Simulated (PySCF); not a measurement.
# Two-component Hartree-Fock for Pa⁷¹⁺ (protactinium, charge +71)

Start: [Ar] 3d2; 3d3/2 filled at m_j = +1/2, +3/2. Calculated with PySCF 2.14 in an even-tempered Gaussian basis (15 s from 26 bohr⁻², ratio 2.8; 13 p from 34 bohr⁻², ratio 2.8; 8 d from 34 bohr⁻², ratio 2.8; 3 f from 110 bohr⁻², ratio 3): generalised Hartree-Fock with the X2C-1e Hamiltonian and a Gaussian nucleus; one run each with spin-orbit coupling (SO) switched off, then screened by Boettger's factors.

| spinor shell | electrons | ε, spin-free (eV) | ε, screened SO (eV) | weight of nominal j (screened SO) | rms radius, screened SO (bohr) |
| --- | --- | --- | --- | --- | --- |
| 1s1/2 | 2 | -119117.4 | -119039.9 | 1.000 | 0.0155 |
| 2s1/2 | 2 | -26914.6 | -26887.3 | 1.000 | 0.0624 |
| 2p1/2 | 2 | -23443.9 | -26152.1 | 1.000 | 0.0523 |
| 2p3/2 | 4 | -23443.9 | -22461.4 | 1.000 | 0.0614 |
| 3s1/2 | 2 | -10403.6 | -10395.0 | 1.000 | 0.154 |
| 3p1/2 | 2 | -9392.1 | -10106.3 | 1.000 | 0.145 |
| 3p3/2 | 4 | -9392.1 | -9124.8 | 1.000 | 0.162 |
| 3d3/2 | 2 | -8678.1 | -8791.2 | 1.000 | 0.137 |

```tsv
quantity	spin-free	screened SO
E (hartree)	-21376.89303	-21460.38882
M_J	2	2
⟨J²⟩	8.000	6.002
⟨L²⟩	12.000	10.107
⟨S²⟩	2.000	1.610
```

Each row is a mean over spinors that exchange with the open shell spreads, by up to 45.265 eV (3p1/2).

Breit and QED terms are absent; they matter most for the inner s and p1/2 levels.

Densities and radii are taken from the X2C orbitals without a picture-change correction, which distorts them close to the nucleus.

Without spin-orbit coupling the j labels of p, d and f shells carry no meaning; the spin-free column gives the mean over the occupied spinors of each nl shell, and its ⟨J²⟩ belongs to a mixture of degenerate components.

Run times: of two timed runs behind this, the shorter took 6.4 s of wall time and the longer 16 s, on one thread of Arm Neoverse N1. The hosts were shared with other jobs, which can slow a run. Work shared with other runs, such as the integrals, isn't counted.
